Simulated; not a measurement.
Results of a calculation; reference values are marked as such.
Neutral thorium, 90 electrons, occupied as [Rn] 6d1 7s2 7d1 (not the ground configuration). Level of theory: Dirac Kohn-Sham, LDA (Slater exchange, Perdew-Wang correlation), spin-unpolarised, spherical densities, finite nucleus; open shells are shared between the two j in proportion to 2j + 1; Fermi nuclear charge, rms radius 5.7848 fm (a radial shooting solver on a logarithmic mesh with Libxc functionals).

Spin-orbit splittings of the eigenvalues, e(l+1/2) - e(l-1/2), with zeta = 2 splitting/(2l+1) and mean radii in bohr:

| shell | occ. | splitting (eV) | zeta (eV) | <r> j=l-1/2 | <r> j=l+1/2 |
|---|---|---|---|---|---|
| 2p | 6 | 3429 | 2286 | 0.04747 | 0.05742 |
| 3p | 6 | 785.2 | 523.5 | 0.1431 | 0.1611 |
| 3d | 10 | 161.3 | 64.52 | 0.1390 | 0.1444 |
| 4p | 6 | 202.6 | 135.1 | 0.3304 | 0.3667 |
| 4d | 10 | 37.50 | 15.00 | 0.3645 | 0.3755 |
| 4f | 14 | 9.562 | 2.732 | 0.3677 | 0.3732 |
| 5p | 6 | 46.74 | 31.16 | 0.7282 | 0.8079 |
| 5d | 10 | 6.871 | 2.748 | 0.9137 | 0.9423 |
| 6p | 6 | 8.052 | 5.368 | 1.708 | 1.928 |
| 6d | 1 | 0.6313 | 0.2525 | 2.805 | 2.925 |
| 7d | 1 | 0.03223 | 0.01289 | 10.63 | 10.93 |

Cost: the run behind this took 0.28 s of wall time on one thread (processor not recorded).
